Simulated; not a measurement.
The same path of GeH4 + H3Si (9 atoms, charge 0, multiplicity 2) was run twice with different band settings. Lost on the way: Ge1–H2. Made: H2–Si6.

Computed with UKS B3LYP-D4/def2-SVP.

Relaxed end points:

```xyz
9
Properties=species:S:1:pos:R:3
Ge 0.003 0.000 -0.447
H 0.002 0.001 1.097
H 1.455 0.000 -0.961
H -0.723 1.257 -0.963
H -0.723 -1.257 -0.961
Si -0.011 0.000 4.204
H -0.769 -1.195 4.679
H 1.419 -0.067 4.630
H -0.653 1.262 4.675
```

```xyz
9
Properties=species:S:1:pos:R:3
Ge 0.001 0.000 -0.706
H 0.000 0.000 2.555
H 1.470 0.000 -1.194
H -0.734 1.272 -1.193
H -0.734 -1.272 -1.193
Si 0.000 0.000 4.048
H -0.759 -1.182 4.546
H 1.404 -0.066 4.545
H -0.644 1.249 4.546
```

Common settings: movable images 5; climbing image yes; spring 5.0 eV/Å²; start path through a guess of the saddle point; force threshold 0.05 eV/Å; iteration limit 60; end points relaxed.

| run | optimiser |
| --- | --- |
| 1 | quadratic models (default) |
| 2 | lbfgs |

What does each run give, and how far can it be trusted?

Run 1: converged after 9 iterations, highest image 0.108 eV above the first end. A vibrational analysis at the climbing image gives 2 clearly imaginary modes (576i, 52i cm⁻¹): a point of higher order, so a lower path passes nearby.
Run 2: converged after 57 iterations, highest image 0.108 eV above the first end. Another band between the same ends (5 images) ends at a top of the same energy, where a vibrational analysis finds 2 clearly imaginary modes.

Wall time of the runs: B3LYP-D4/def2-SVP relaxation (2 runs, 9 atoms), 11 to 12 s each; B3LYP-D4/def2-SVP vibrational analysis, 89 s; B3LYP-D4/def2-SVP path search (2 runs, 9 atoms), 2.1 to 13 min each. They ran on 2 threads of AMD EPYC 7R43 (Zen 3). This isn't a like-for-like benchmark. The hosts were shared, so the times are rough. The program was a development build.
